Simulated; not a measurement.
`[NH2][ZnH]` + `CCN` → `NC[CH2][ZnH]` + NH₃  (formal exchange of groups at a Zn–N bond)

Isolated molecules relaxed with PBE0-D4/def2-TZVP; ΔE leaves out vibrations. CCSD(T)/CBS is the MP2 limit (def2-TZVPP, def2-QZVPP) plus CCSD(T) − MP2 in def2-TZVPP, frozen cores. This one scheme is used for every species. DFT in def2-TZVPP. Scalar relativity is left out up to krypton. One conformer a species, not always the lowest. Close contacts that the SMILES don't draw, and that count in the energies: Zn···N 2.48 Å in `NC[CH2][ZnH]`.

```
             level  ΔE (kJ/mol)
       LDA (SPW92)         24.2
         revPBE-D4         24.7
            B97M-V         29.5
        r2SCANh-D4         29.2
            B2PLYP         36.6
             BHLYP         39.2
    MP2/def2-TZVPP         29.4
SCS-MP2/def2-TZVPP         32.9
```

Task: What does CCSD(T)/CBS give? (An estimate is asked.)

Result: Computed: +30.6 kJ/mol. The listed levels differ from it by -6.4, -5.9, -1.1, -1.4, 6.0, 8.6, -1.2, 2.3 kJ/mol.

Largest T1 diagnostic among the species: 0.016.

In def2-TZVPP, CCSD(T) changes the Hartree–Fock value by −16.1 kJ/mol (the triples alone add −2.9 kJ/mol) and MP2 changes it by −14.5 kJ/mol. At CCSD(T), def2-SVP lies −18.2 kJ/mol from the extrapolated value and def2-TZVPP −2.7 kJ/mol. Leaving LDA and LC-ωPBE aside and taking each functional with its dispersion term where it has one, the values spread over 11.9 kJ/mol, from revPBE-D4 to B2PLYP. LDA lies −6.9 kJ/mol from PBE without D4.

CCSD(T)/CBS has its own doubt, a few kJ/mol, so smaller differences from it don't rank the levels.

Wall times of runs on species here (4 to 11 atoms): CCSD(T)/def2-SVP single point (2 runs), 0.51 to 1.2 s each on 2 threads; r2SCANh-D4/def2-TZVPP single point (4 runs), 1.2 to 6 s each on 2 to 4 threads; PBE0-D4/def2-TZVP relaxation (4 runs), 2.4 to 35 s each on 2 to 4 threads; PBE0-D4/def2-TZVP vibrational analysis (4 runs), 7.5 s to 2.6 min each on 2 to 4 threads. They ran on AMD EPYC 7R13 or virtual AMD Turin (where recorded). Some hosts were shared, and the program was a development build.
